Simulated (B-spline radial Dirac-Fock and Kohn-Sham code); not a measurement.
Conversion-electron coefficients: Og, 100 keV

Z = 118 (oganesson), transition energy 100 keV. Calculated with a B-spline atomic structure program, using a Dirac-Hartree-Slater potential of the neutral atom with a Latter tail (no hole, which puts coefficients of high multipoles low close above an edge), finite nucleus with surface currents. The K shell is not open to conversion at this energy. Subshells that would emit electrons below 1 keV are left out.

Input of the calculation (task.json; shells as n, l, electrons):

```json
{"items": [{
  "Z": 118,
  "q": 0,
  "cfg": [[1, 0, 2], [2, 0, 2], [2, 1, 6], [3, 0, 2], [3, 1, 6], [3, 2, 10], [4, 0, 2], [4, 1, 6], [4, 2, 10], [4, 3, 14], [5, 0, 2], [5, 1, 6], [5, 2, 10], [5, 3, 14], [6, 0, 2], [6, 1, 6], [6, 2, 10], [7, 0, 2], [7, 1, 6]],
  "A": 295,
  "rrms": 6.1352,
  "do": "conversion",
  "gamma": [100],
  "edges": {"L1": 46563.01, "L2": 45741.55, "L3": 30838.72, "M1": 12688.18, "M2": 12210.45, "M3": 8565.15, "M4": 7737.11, "M5": 7159.64, "N1": 3755.03, "N2": 3503.39, "N3": 2441.66, "N4": 2031.89, "N5": 1870.97, "N6": 1334.62, "N7": 1286.13, "O1": 1046.95, "O2": 927.81, "O3": 609.98, "O4": 431.21, "O5": 387.91, "O6": 172.09, "O7": 161.85, "P1": 229.42, "P2": 181.86, "P3": 104.31}
}]}
```

Command: `python xray2_run.py task.json out`

| subshell | electron energy (keV) | E1 | E3 | E4 | E5 | M3 |
| --- | --- | --- | --- | --- | --- | --- |
| L1 | 53.44 | 0.0467 | 53.3 | 340 | 1860 | 2510 |
| L2 | 54.26 | 0.0809 | 1190 | 10100 | 66200 | 256 |
| L3 | 69.16 | 0.0495 | 360 | 3270 | 24600 | 6870 |
| M1 | 87.31 | 0.0124 | 31.0 | 313 | 2790 | 1170 |
| M2 | 87.79 | 0.0177 | 482 | 6110 | 62900 | 150 |
| M3 | 91.43 | 0.0124 | 130 | 1350 | 12200 | 2620 |
| M4 | 92.26 | 0.00195 | 10.6 | 1440 | 53300 | 45.5 |
| M5 | 92.84 | 0.00190 | 21.4 | 1160 | 31600 | 44.6 |
| total |  | 0.243 | 2590 | 29300 | 346000 | 15600 |

Q: For a pure E5 transition, what fraction of decays emits a photon?

A: 1/(1 + α) = 2.89e-06 with the total α = 346000; the total includes the outer subshells that are not listed.
